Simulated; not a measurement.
Reactions of `B[SiH](F)Cl`.

Calculated with an electronic-structure code (gas phase, PBE0-D4/def2-TZVP geometries, no zero-point term in ΔE). CCSD(T)/CBS adds triple-zeta CCSD(T) − MP2 to the extrapolated MP2 energy (def2 sets, frozen cores). This one scheme is used for every species. DFT in def2-TZVPP. B3LYP here is the variant with VWN-RPA as its local correlation; programs differ in this. For Ga, Ge, Se outer-core shells are correlated without core-valence functions, which leaves a few kJ/mol of doubt a bond. Scalar relativity is left out up to krypton. One conformer a species, not always the lowest. Close contacts that the SMILES don't draw, and that count in the energies: Se···B 2.25 Å in `B[SiH](F)[SeH]`.

```json
{"reaction": "`B[SiH](F)Cl` + `S[CH2][GeH3]` → `BS[CH2][GeH3]` + `F[SiH2]Cl`", "B3LYP-D4 (eV)": "-1.36"}
{"reaction": "`B[SiH](F)Cl` + CH₃OH → `B[SiH](F)OC` + HCl", "B3LYP-D4 (eV)": "-0.05"}
{"reaction": "`B[SiH](F)Cl` + `BCN=C=C` → `BN=C=C` + `BC[SiH](F)Cl`", "B3LYP-D4 (eV)": "-2.54"}
{"reaction": "`B[SiH](F)Cl` + dimethylamine → `BN(C)C` + `F[SiH2]Cl`", "B3LYP-D4 (eV)": "-1.93"}
{"reaction": "`B[SiH](F)Cl` + `[SeH]C1CO1` → `B[SiH](F)[SeH]` + `ClC1CO1`", "B3LYP-D4 (eV)": "0.29"}
{"reaction": "`B[SiH](F)Cl` + `NB[SiH2]N` → `B[SiH](F)[SiH2]N` + `NBCl`", "B3LYP-D4 (eV)": "-0.08"}
{"reaction": "`B[SiH](F)Cl` + `O[Si](O)(Cl)N[SiH2]Cl` → `O[Si](O)(Cl)[SiH](F)Cl` + `BN[SiH2]Cl`", "B3LYP-D4 (eV)": "-0.71"}
{"reaction": "`B[SiH](F)Cl` + H₂Se → `B[SiH](F)[SeH]` + HCl", "B3LYP-D4 (eV)": "0.25"}
{"reaction": "`B[SiH](F)Cl` + `BC[SiH2]O` → `B[SiH](B)F` + `O[SiH2]CCl`", "B3LYP-D4 (eV)": "2.18"}
{"reaction": "`B[SiH](F)Cl` + `[F][GaH][O][SiH3]` → `B[SiH](Cl)O[SiH3]` + `[F][GaH][F]`", "B3LYP-D4 (eV)": "0.08"}
```

Task: Give the CCSD(T)/CBS values in the same order. (Best estimate.)

Result: The calculation gave: -1.38, -0.04, -2.49, -1.94, 0.29, -0.02, -0.63, 0.21, 2.23, 0.14 eV.

Largest T1 diagnostic: 0.017, for `BN=C=C`.

Wall times of runs on species here (2 to 12 atoms): PBE0-D4/def2-TZVPP single point (28 runs), 0.2 to 19 s each on 2 to 4 threads, plus one NVIDIA H100 GPU for 2 of the runs; PBE0-D4/def2-TZVP vibrational analysis (23 runs), 1.5 s to 7 min each on 2 to 4 threads, plus one NVIDIA H100 GPU for one of the runs. They ran on various AMD EPYC, Arm Neoverse and Intel Xeon processors (where recorded). Some hosts and some GPUs were shared, so the times are rough. The program was a development build.
